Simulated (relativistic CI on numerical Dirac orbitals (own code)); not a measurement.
**Inner-shell lines of Eu⁴⁵⁺**

Calculated at this level of theory: Dirac-Coulomb-Breit CI, separate exchange-only KLI orbitals for each configuration, model QED (radiative potential, 1s self-energy scaled to tabulated hydrogen-like ionisation energies), unscaled Slater integrals (own radial code, finite nucleus).

Configurations in the expansion (outside the closed core 1s2 2s2 3s2 3p6): 2p⁶, 2p⁵3d, 2p⁵4s, 2p⁵4d. Levels of other configurations are missing.

The table holds the strongest lines. The upper levels have an inner-shell vacancy. Auger decay, open to those above the ionisation limit, is not computed, and radiative decays to configurations outside the model are missing too. Absolute energies can be off by a few tenths of a per cent, so close lines can change order. LS names give the leading component, which can be well under half, for lower levels too. Brackets number the levels in order of energy.

| E (eV) | Upper | Lower | A (s⁻¹) | gA (s⁻¹) |
| --- | --- | --- | --- | --- |
| 6106.6 | 2p⁵3d ³P°1 [3] | 2p⁶ ¹S0 [1] | 1.34e+13 | 4.03e+13 |
| 6177.8 | 2p⁵3d ¹P°1 [9] | 2p⁶ ¹S0 [1] | 1.20e+15 | 3.59e+15 |
| 6779.3 | 2p⁵3d ³D°1 [11] | 2p⁶ ¹S0 [1] | 7.50e+14 | 2.25e+15 |
| 7603.1 | 2p⁵4s ¹P°1 [15] | 2p⁶ ¹S0 [1] | 1.81e+13 | 5.42e+13 |
| 7812.4 | 2p⁵4d ³P°1 [17] | 2p⁶ ¹S0 [1] | 5.21e+12 | 1.56e+13 |
| 7837.3 | 2p⁵4d ¹P°1 [23] | 2p⁶ ¹S0 [1] | 4.21e+14 | 1.26e+15 |
| 8255.0 | 2p⁵4s ³P°1 [25] | 2p⁶ ¹S0 [1] | 6.08e+12 | 1.82e+13 |
| 8472.0 | 2p⁵4d ³D°1 [27] | 2p⁶ ¹S0 [1] | 2.46e+14 | 7.38e+14 |

Run time: the calculation behind this needed 0.12 s (wall time) on one thread (processor not recorded).
